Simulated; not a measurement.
Results of a calculation; reference values are marked as such.
Species: Ca16+. Configuration: [He] 2s1 3d1 (not the ground configuration).

Code: a radial shooting solver on a logarithmic mesh with Libxc functionals. Model: scalar-relativistic Kohn-Sham, PBE, spin-unpolarised, spherical densities, point nucleus.

Energy parts (eV):
total: -12195.721
kinetic: 12314.709
electron-nucleus: -25210.665
Hartree: 1099.900
exchange-correlation: -399.665

Orbitals (lengths in bohr, moments of r in powers of bohr; <r^-3> diverges for s and p1/2; r(max) is where P^2 peaks; r(90%) holds 90 % of the orbital's charge):
orbital,occ.,eigenvalue (eV),r(90%),<r>,r(max),<r^-3>
1s,2,-4851.762,0.136,0.07616,0.05012,-
2s,1,-1076.846,0.489,0.3200,0.2759,-
3d,1,-424.8677,0.916,0.6057,0.5159,13.27

The highest occupied level is 3d at -424.87 eV. The density falls to 0.001 e/bohr^3 at r = 1.42 bohr. Summed over all electrons, <r^2> = 0.5560 bohr^2, which gives a Langevin (diamagnetic) susceptibility term of -0.44 x 10^-6 cm^3/mol.

Run on one thread of a shared host, so times are rough (Arm Neoverse N1): 0.06 s of CPU time, 0.06 s wall, 13 iterations on 2476 mesh points.
